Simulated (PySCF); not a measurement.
Dy(CH3)3 at several levels of theory

Computed with PySCF 2.14.0 (density fitting, no spin-orbit coupling) at the geometry relaxed with PBE:

```xyz
13
Dy(CH3)3 (singlet in the valence; each metal's 4f electrons, 9 of them, lie in its core potential, out of spins and levels)
Dy    0.0000    0.0000   -0.9014
C     2.1614   -0.0166    0.0528
H     2.9583    0.4217   -0.5952
H     2.1620    0.5804    0.9951
H     2.4940   -1.0458    0.3245
C    -1.0663    1.8801    0.0528
H    -1.8443    2.3511   -0.5952
H    -1.5837    1.5822    0.9951
H    -0.3413    2.6827    0.3245
C    -1.0951   -1.8635    0.0528
H    -1.1140   -2.7728   -0.5952
H    -0.5783   -2.1626    0.9951
H    -2.1527   -1.6369    0.3245
```

```
level                                                 basis    state  HOMO (eV)  gap (eV)  charge on Dy1 (e)  population of f-type functions on Dy1 (polarisation alone where 4f lies in the core)  dipole about the centre of mass (D)  largest force component (eV/Å)
  PBE     Dy lcecp-1-SVP with ECP55, C def2-SVP, H def2-SVP  singlet      -4.96      2.74               0.85                                                                                  0.02                                 4.20                            0.02
M06-L                                              the same  singlet      -5.10      3.76               1.21                                                                                  0.02                                 5.06                            0.30
 TPSS                                              the same  singlet      -5.04      2.96               0.99                                                                                  0.02                                 4.57                            0.20
   HF                                              the same  singlet      -9.12      9.14               1.49                                                                                  0.03                                 5.87                            0.94
  PBE  Dy lcecp-1-TZVP with ECP55, C def2-TZVP, H def2-TZVP  singlet      -5.09      2.78               1.36                                                                                  0.02                                 4.48                            0.32
```

In the lcecp rows the 4f levels are missing from HOMO and gap, and the state counts the valence alone.

Charges are Mulliken's, which hang on the basis. The relaxation used the grid (50, 194), these runs (75, 302) or, all-electron (x2c bases, spin-free X2C Hamiltonian), (99, 590).

Task: What does TPSSh with Dy lcecp-1-SVP with ECP55, C def2-SVP, H def2-SVP give here?

Result: state singlet, HOMO (eV) -5.52, gap (eV) 3.66, charge on Dy1 (e) 1.06, population of f-type functions on Dy1 (polarisation alone where 4f lies in the core) 0.03, dipole about the centre of mass (D) 4.74, largest force component (eV/Å) 0.26. Time: 14 s on 2 threads of Arm Neoverse V1, on a shared host, from an already converged density.

An lcecp potential fixes the number of 4f electrons, so in runs with it no electron can move into or out of that shell.
